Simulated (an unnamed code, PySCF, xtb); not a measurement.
Energy difference 2 R1 + 2 R2 + 3 R3 → 6 P1 + P2, each structure at its B3LYP-D3(BJ)/def2-SVP stationary point, reached from a drawn start (curvature not checked).
P1, H2 (SMILES [H][H]) (charge 0, multiplicity 1):
| atom | x (Å) | y (Å) | z (Å) |
|---|---|---|---|
| H | 0.0000 | 0.0000 | 0.3804 |
| H | 0.0000 | 0.0000 | -0.3804 |
R1, H2O (SMILES O) (charge 0, multiplicity 1, Z-matrix in Å and degrees):
```
O
H 1 0.9667
H 1 0.9667 2 103.09
```
R2, HCl (SMILES Cl) (charge 0, multiplicity 1):
```xyz
2

Cl     0.00000     0.00000     0.64477
H      0.00000     0.00000    -0.64477
```
R3, SiH4 (SMILES [SiH4]) (charge 0, multiplicity 1):
```csv
atom,x (Å),y (Å),z (Å)
Si,0.0000,0.0000,0.0000
H,0.8605,0.8605,0.8605
H,-0.8605,-0.8605,0.8605
H,-0.8605,0.8605,-0.8605
H,0.8605,-0.8605,-0.8605
```
P2: Cl2H6O2Si3 (SMILES [SiH3]O[Si](Cl)(Cl)O[SiH3]), charge 0, multiplicity 1.

P less R. No zero-point or thermal terms. One arrangement of each flexible species, with no search for the lowest.

Frozen-core correlation throughout. CBS: X⁻³ extrapolation of the correlation energy, Hartree–Fock from the larger set.

Programs: the unnamed code with Gaussian orbitals; PySCF for the D3/D4 terms; xtb for the GFN methods. No computed number here is a measurement.

The comparison value is -5.106 eV (MP2/CBS(cc-pV(T+d)Z, cc-pV(Q+d)Z) + ΔCCSD(T)/cc-pV(T+d)Z). It is a level with limits of its own, not the exact answer.

Problem. Order these levels by how close they come to the comparison value for the reaction energy, closest first: r2SCAN/def2-TZVPP, HF/cc-pV(D+d)Z, PBE0/def2-TZVPP, r2SCAN-D4/def2-TZVPP, GFN1-xTB. Give each level's value less the comparison value.

Solution. r2SCAN/def2-TZVPP (-0.082 eV), r2SCAN-D4/def2-TZVPP (-0.171 eV), PBE0/def2-TZVPP (0.636 eV), GFN1-xTB (-1.274 eV), HF/cc-pV(D+d)Z (1.474 eV)
